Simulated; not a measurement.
Species: the silicon ion Si2+. Configuration: [Ne] 3s2. Calculated with a radial shooting solver on a logarithmic mesh with Libxc functionals: scalar-relativistic Kohn-Sham, PBE, spin-polarised, spherical densities, finite nucleus; Fermi nuclear charge, rms radius 3.1224 fm.

Unscreened Slater integrals over Kohn-Sham orbitals (cm^-1). They are taken over the spin-up orbitals.

\begin{tabular}{lr}
integral & value \\ \hline
F0(3s,3s) & 101300 \\
F0(3s,2p) & 134080 \\
G1(3s,2p) & 9882.7 \\
F0(3s,2s) & 133250 \\
G0(3s,2s) & 7842.2 \\
F0(2p,2p) & 376790 \\
F2(2p,2p) & 172760 \\
F0(2p,2s) & 361190 \\
G1(2p,2s) & 215610 \\
F0(2s,2s) & 351150 \\
\end{tabular}

The run behind this needed 0.14 s on one thread (processor not recorded).
